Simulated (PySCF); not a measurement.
# From computed data to an observable: oscillator strength and radiative lifetime

di-tert-butyl telluride (C₈H₁₈Te), SMILES CC([Te]C(C)(C)C)(C)C.

Coordinates come from a B3LYP-D3(BJ)/def2-SVP optimisation. The def2 effective core potentials stand for the cores of Te; spin–orbit coupling is left out.

TDA-PBE/def2-SVP in PySCF puts the first singlet state with f over 0.02 at 5.04 eV (vertical), with the transition dipole (0.021, -0.444, 0.000) in atomic units.

Q: Find the oscillator strength, the wavelength and the radiative lifetime that this transition would have in vacuum if emission retraced absorption.

A: 
|μ|² = 0.1976 au, so |μ| = 1.13 D. ΔE = 5.04/27.211 = 0.1852 hartree. f = (2/3) ΔE |μ|² = 0.024 (the program prints 0.024).
λ = 1239.84/5.04 = 246 nm; ν = 40650 cm⁻¹.
Einstein's coefficient A = 0.6670 ν² f s⁻¹ (ν in cm⁻¹) = 2.7e7 s⁻¹, so τ = 1/A = 37 ns. This state is S3; the lower singlets have f = 0.000, 0.003. The figure is the radiative limit of this one transition; relaxation, internal conversion, crossing to triplets and a medium change what is measured.
